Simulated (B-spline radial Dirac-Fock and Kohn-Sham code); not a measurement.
**Internal conversion coefficients of Db at 29 keV**

Z = 105 (dubnium), transition energy 29 keV. Calculated with a radial B-spline solver, using a Dirac-Hartree-Slater potential of the neutral atom with a Latter tail (no hole, which puts coefficients of high multipoles low close above an edge), finite nucleus with surface currents. The K shell is not open to conversion at this energy. Subshells that would emit electrons below 1 keV are left out.

```csv
subshell,electron energy (keV),E2,E3,E4,M2,M5
L3,5.57,4840,276000,3.76e+06,17500,4.87e+09
M1,20.57,68.6,2660,55400,9850,1.54e+08
M2,21.00,1720,170000,6.16e+06,586,4.96e+06
M3,22.83,1450,112000,3.56e+06,5490,9.08e+09
M4,23.51,25.6,19000,1.03e+07,118,1.06e+08
M5,23.85,10.9,37100,1.14e+07,3.13,9.42e+09
N1,26.68,22.2,1120,32900,3000,9.16e+07
N2,26.88,504,56000,2.53e+06,191,3.60e+06
N3,27.39,425,35100,1.28e+06,1630,3.70e+09
N4,27.72,8.39,6470,3.77e+06,40.7,5.17e+07
N5,27.81,3.29,12800,4.16e+06,1.05,3.74e+09
N6,28.24,0.119,31.6,12700,0.0382,9.37e+06
N7,28.26,0.128,12.5,44300,0.0137,8.97e+07
total,,9390,764000,5.05e+07,40100,3.36e+10
```

Question: For a pure M5 transition, what fraction of decays emits a photon?

Answer: 1/(1 + α) = 2.97e-11 with the total α = 3.36e+10; the total includes the outer subshells that are not listed.
